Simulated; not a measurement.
Reaction (ligand exchange at the Sn–Se bond): `[CH3][SnH2][SeH]` + ethanol → `CC[O][SnH2][CH3]` + H₂Se

Program: an electronic-structure code. Geometries: PBE0-D4/def2-TZVP. ΔE: electronic, gas phase. CCSD(T)/CBS is the MP2 limit (def2-TZVPP, def2-QZVPP) plus CCSD(T) − MP2 in def2-TZVPP, frozen cores. Functionals use def2-TZVPP. def2 core potentials past Kr. For Se, Sn outer-core shells are correlated without core-valence functions, which leaves a few kJ/mol of doubt a bond. Scalar relativity is left out up to krypton. One conformer a species, not always the lowest.

```
             level  ΔE (kJ/mol)
           ωB97M-V         60.4
            B2PLYP         58.1
    MP2/def2-TZVPP         59.5
SCS-MP2/def2-TZVPP         55.3
   CCSD/def2-TZVPP         57.1
     HF/def2-QZVPP         63.4
SCS-MP2/def2-QZVPP         57.2
      HF/CBS(def2)         63.1
```

Task: What does CCSD(T)/CBS give? (Estimate.)

Result: the program gave: +59.8 kJ/mol. The listed levels differ from it by 0.6, -1.7, -0.3, -4.5, -2.7, 3.6, -2.6, 3.3 kJ/mol.

Largest T1 diagnostic among the species: 0.012.

In def2-TZVPP, CCSD(T) changes the Hartree–Fock value by −9.3 kJ/mol (the triples alone add −1.5 kJ/mol) and MP2 changes it by −5.4 kJ/mol. From PBE to PBE0 (25 % exact exchange), in def2-TZVPP and without D4, ΔE moves by +5.3 kJ/mol.

CCSD(T)/CBS has its own doubt, a few kJ/mol and more with outer-core shells, so smaller differences from it don't rank the levels.

Wall times of runs on species here (3 to 15 atoms): PBE0-D4/def2-TZVPP single point (4 runs), 0.56 to 16 s each on 2 to 4 threads, plus one NVIDIA H100 GPU for one of the runs; PBE0-D4/def2-TZVP vibrational analysis (3 runs), 4.5 s to 2.1 min each on 2 to 4 threads. The processor was AMD EPYC 7R13 (where recorded). Some hosts and some GPUs were shared, so the times are rough. The program was a development build.
